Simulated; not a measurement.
The numbers below are computed, except where a source is named.
Mn, 25 electrons, occupied as [Ar] 3d5 4s2. Level of theory: scalar-relativistic Kohn-Sham, PBEsol, spin-polarised, spherical densities, finite nucleus; open shells are filled with parallel spins first; Fermi nuclear charge, rms radius 3.7057 fm (a radial shooting solver on a logarithmic mesh with Libxc functionals).

Unscreened Slater integrals over Kohn-Sham orbitals (hartree). They are taken over the spin-up orbitals. Empty in this configuration: 4p.

| integral | value |
|---|---|
| F0(4s,4s) | 0.30214 |
| F0(4s,3d) | 0.38285 |
| G2(4s,3d) | 0.050597 |
| F0(4s,3p) | 0.39362 |
| G1(4s,3p) | 0.021876 |
| F0(4s,3s) | 0.39532 |
| G0(4s,3s) | 0.015493 |
| F0(4s,4p) | 0.24618 |
| G1(4s,4p) | 0.14740 |
| F0(3d,3d) | 0.78887 |
| F2(3d,3d) | 0.35632 |
| F4(3d,3d) | 0.22010 |
| F0(3d,3p) | 0.88000 |
| F2(3d,3p) | 0.40847 |
| G1(3d,3p) | 0.50697 |
| G3(3d,3p) | 0.30494 |
| F0(3d,3s) | 0.90143 |
| G2(3d,3s) | 0.38263 |
| F0(3d,4p) | 0.28259 |
| F2(3d,4p) | 0.054199 |
| G1(3d,4p) | 0.025338 |
| G3(3d,4p) | 0.019418 |
| F0(3p,3p) | 1.0005 |
| F2(3p,3p) | 0.49969 |
| F0(3p,3s) | 1.0277 |
| G1(3p,3s) | 0.68063 |
| F0(3p,4p) | 0.28723 |
| F2(3p,4p) | 0.038984 |
| G0(3p,4p) | 0.0087039 |
| G2(3p,4p) | 0.0097995 |
| F0(3s,3s) | 1.0576 |
| F0(3s,4p) | 0.28799 |
| G1(3s,4p) | 0.010067 |
| F0(4p,4p) | 0.21292 |
| F2(4p,4p) | 0.10692 |

Derived for the open shells (J is the average intra-shell exchange parameter used in DFT+U). 3d: Racah B = F2/49 - 5 F4/441 = 0.004776 hartree, C = 35 F4/441 = 0.01747 hartree, C/B = 3.66, F4/F2 = 0.618, J = (F2 + F4)/14 = 0.04117 hartree.

Run time: the calculation behind this needed 0.21 s (wall time) on one thread (processor not recorded).
